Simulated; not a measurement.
The structure below was handed to an optimiser as a first guess. C5H11Si (intended: SMILES [CH]=C[Si](C)(C)C), all coordinates scaled by 0.88.

```xyz
17

C      0.4029     2.1199    -1.1711
C      0.5584     1.5374    -0.2127
Si     0.0152    -0.0506     0.1090
C     -0.2856    -0.1712     1.7570
C     -1.3780    -0.3611    -0.7700
C      1.2399    -1.1057    -0.3471
H     -0.0335     1.9558    -1.9877
H      1.0458     1.9156     0.5149
H     -0.2850    -1.0841     2.0406
H     -1.1364     0.2008     1.9836
H      0.3752     0.2886     2.2712
H     -2.0858     0.2304    -0.5201
H     -1.2265    -0.2495    -1.7066
H     -1.6855    -1.2561    -0.6325
H      2.0758    -0.8642     0.0485
H      1.0430    -2.0033    -0.0819
H      1.3600    -1.1028    -1.2951
```
Charge 0, spin multiplicity 2.

Where does a relaxation with PBE0/def2-TZVP, unrestricted take it?

After 16 energy evaluations the energy has fallen by 777.6 kJ/mol and the intended bonds are there. The end point (Cs): minimum.

Final geometry:
```xyz
17

C      0.1337     2.4635    -1.1668
C      0.7002     1.6735    -0.2985
Si     0.0722    -0.0628     0.0911
C     -0.3486    -0.1444     1.9168
C     -1.4437    -0.4281    -0.9445
C      1.4387    -1.2874    -0.2964
H     -0.7179     2.4186    -1.8339
H      1.5869     2.0214     0.2401
H     -0.6879    -1.1466     2.1941
H     -1.1421     0.5632     2.1695
H      0.5218     0.0950     2.5335
H     -2.2496     0.2801    -0.7356
H     -1.2182    -0.3807    -2.0128
H     -1.8188    -1.4321    -0.7279
H      2.3408    -1.0677     0.2808
H      1.1281    -2.3077    -0.0536
H      1.7043    -1.2578    -1.3560
```

At the end point <S²> = 0.76. Bonds are judged by distance (1.2 times the sum of covalent radii, 1.32 for bridging hydrogen, 1.5 where pieces are held stiffly; atoms across a flat four-ring of two O, N, S or halogen bridges, and doubly bridged s-block atoms, are not joined).
